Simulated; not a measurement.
A made-up structure of C2H5BO, singlet:

```
atom    x (Å)    y (Å)    z (Å)
  B1  -0.7095   1.1411  -0.8245
  C2   0.1026   0.0330  -0.1700
  C3   0.4430  -0.9521   0.8636
  O4   0.7377   0.2351  -1.2161
  H5  -1.6238   0.8380  -1.5302
  H6  -0.4581   2.2745  -0.5450
  H7   0.0988   0.3882   0.8287
  H8   1.3427  -1.5135   0.6088
  H9   0.5726  -0.4291   1.8155
```

It is relaxed with PBE-D4/def2-SVP and then PBE0-D4/def2-TZVP. Atoms count as bonded within 1.22 times the sum of their covalent radii (H–H: 0.88 Å). The end point is not checked to be a true minimum.

Task: Does its bonding change? (Judge from chemistry; the calculation decides.)

Result: Computed: Yes. Formed: none; broken: B1–C2.

Where it ends: The first stage lowers the energy by 4.86 eV in 20 steps. It ends as C₂H₅BO ([BH2][O][CH][CH2]):
```
9
angstrom
B -0.7538 1.2350 -1.3096
C 0.2908 0.1009 0.4988
C 0.8318 -0.9905 1.0090
O -0.1987 0.1262 -0.7759
H -1.1501 1.1483 -2.4321
H -0.8270 2.2391 -0.6556
H 0.1969 1.0381 1.0421
H 0.9057 -1.9039 0.4326
H 1.2103 -0.9781 2.0214
```

Labels in which every atom is bracketed show which atoms are joined, not bond orders.

For scale, one of the runs: PBE0-D4/def2-TZVP relaxation, 154 basis functions, launched by `dft run in.yaml --threads 2 --pin off --events-out ev --progress --plain --max-ram 4352MiB`. Hardware: 2 CPU threads of an Arm Neoverse V1, shared host. Wall time about 23 s.
